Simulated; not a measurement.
A set of 12 reactions (redistribution), with CCSD(T)/CBS values in kJ/mol:

```
                                                                              reaction     ΔE
           `NBO[SiH3]` + `C[SiH]([SiH3])[AsH2]` → `C[SiH]([SiH3])BN` + `[SiH3]O[AsH2]`  201.3
                   `N[Si](N)(F)F` + `N=C([SiH3])Cl` → `N[Si](N)(F)Cl` + `N=C(F)[SiH3]`   65.3
         `CN([SiH2]O)[SiH](F)F` + `C[SiH](O)F` → `C[SiH](F)F` + `CN([SiH2]O)[SiH](O)F`    1.0
      `BNCO` + `[CH3][SnH]([AlH2])[SiH3]` → `[BH2][SnH]([CH3])[SiH3]` + `OC[NH][AlH2]`  106.7
   `O[SiH](O)[O][AlH2]` + `O[SiH](O)[GeH3]` → `O[SiH](O)[AlH2]` + `O[SiH](O)[O][GeH3]`  156.4
        `CB[SiH]([SiH3])Cl` + `C[NH][AlH][OH]` → `CB[SiH](O)[SiH3]` + `C[NH][AlH][Cl]`  -11.5
2 `[GeH3][SiH2][GeH2][GeH3]` → `[GeH3][GeH2][SiH2][GeH2][GeH3]` + `[GeH3][SiH2][GeH3]`   -2.1
       `[SH][Ge][SH]` + `[NH2][Al]([OH])[SH]` → `[NH2][Ge][SH]` + `[OH][Al]([SH])[SH]`    7.3
 `CN(C)[Si]Br` + `C[N](C)[Ga]([NH2])[NH2]` → `CN(C)[Si]N(C)C` + `[NH2][Ga]([NH2])[Br]`  -44.4
                                 `C[SiH](Cl)C#CO` + `BCBO` → `BC[SiH](C)Cl` + `OBC#CO`  -13.0
                   `COBCCl` + `S[SiH2][SiH2][GeH3]` → `S[SiH2]BCCl` + `CO[SiH2][GeH3]`   80.8
                               `B[Se]C(C)O` + `FCN[SiH3]` → `B[Se]CF` + `CC(O)N[SiH3]`   19.3
```

Calculated with an electronic-structure code (gas phase, PBE0-D4/def2-TZVP geometries, no zero-point term in ΔE). CCSD(T)/CBS adds triple-zeta CCSD(T) − MP2 to the extrapolated MP2 energy (def2 sets, frozen cores). Functionals use def2-TZVPP. B3LYP here is the variant with VWN-RPA as its local correlation; programs differ in this. Elements past krypton have def2 core potentials. For As, Br, Ga, Ge, Se, Sn outer-core shells are correlated without core-valence functions, which leaves a few kJ/mol of doubt a bond. Scalar relativity is left out up to krypton. One conformer a species, not always the lowest. Close contacts that the SMILES don't draw, and that count in the energies: Cl···B 2.14 Å in `S[SiH2]BCCl`.

Question: Give the mean, mean absolute and largest difference (level minus CCSD(T)/CBS, kJ/mol) for: r2SCAN-D4, PBE0-D4, B3LYP-D4, ωB97M-V, PBE, r2SCAN, PBE0, B3LYP, CCSD/def2-TZVPP, CCSD(T)/def2-TZVPP, HF/def2-QZVPP, MP2/def2-QZVPP, SCS-MP2/def2-QZVPP, HF/CBS(def2). (An estimate is asked.)

Answer: the program gave:
| level | mean | mean absolute | largest |
| --- | --- | --- | --- |
| r2SCAN-D4 | -1.0 | 2.8 | -7.2 |
| PBE0-D4 | -1.2 | 4.3 | -12.9 |
| B3LYP-D4 | -0.4 | 3.1 | 5.8 |
| ωB97M-V | -2.1 | 2.8 | -12.3 |
| PBE | -0.5 | 5.7 | 12.3 |
| r2SCAN | -0.7 | 2.8 | -7.1 |
| PBE0 | -0.5 | 4.5 | -12.6 |
| B3LYP | 0.7 | 3.7 | 10.5 |
| CCSD/def2-TZVPP | -1.5 | 2.5 | -7.2 |
| CCSD(T)/def2-TZVPP | -1.6 | 2.0 | -6.1 |
| HF/def2-QZVPP | -1.8 | 6.4 | -17.0 |
| MP2/def2-QZVPP | 0.8 | 2.6 | -6.5 |
| SCS-MP2/def2-QZVPP | -0.5 | 1.9 | -3.7 |
| HF/CBS(def2) | -1.8 | 6.4 | -16.9 |

The largest T1 diagnostic in the set is 0.015, for `OBC#CO` (customary mark 0.02).

CCSD(T)/CBS is a level of theory with its own doubt, and the functionals carry their triple-zeta basis error, so these figures describe this set and don't rank the functionals.

Wall-clock times of runs on species here (5 to 19 atoms): PBE0-D4/def2-TZVPP single point (47 runs), 1.1 to 24 s each on 2 to 6 threads, plus one NVIDIA H100 GPU for 6 of the runs; B3LYP-D4/def2-TZVPP single point (47 runs), 1.4 to 20 s each on 2 to 6 threads, plus one NVIDIA H100 GPU for 6 of the runs; CCSD(T)/def2-QZVPP single point, 10 s on one NVIDIA H100 GPU, with 2 threads; wB97M-V/def2-TZVPP single point (47 runs), 3.5 to 32 s each on 2 to 6 threads, plus one NVIDIA H100 GPU for 6 of the runs; PBE0-D4/def2-TZVP relaxation (47 runs), 9 s to 4 min each on 2 to 6 threads, plus one NVIDIA H100 GPU for 7 of the runs; PBE0-D4/def2-TZVP vibrational analysis (28 runs), 29 s to 6.4 min each on 2 to 4 threads, plus one NVIDIA H100 GPU for 2 of the runs. They ran on various AMD EPYC, Arm Neoverse and Intel Xeon processors (where recorded). Some hosts and some GPUs were shared, and the program was a development build.
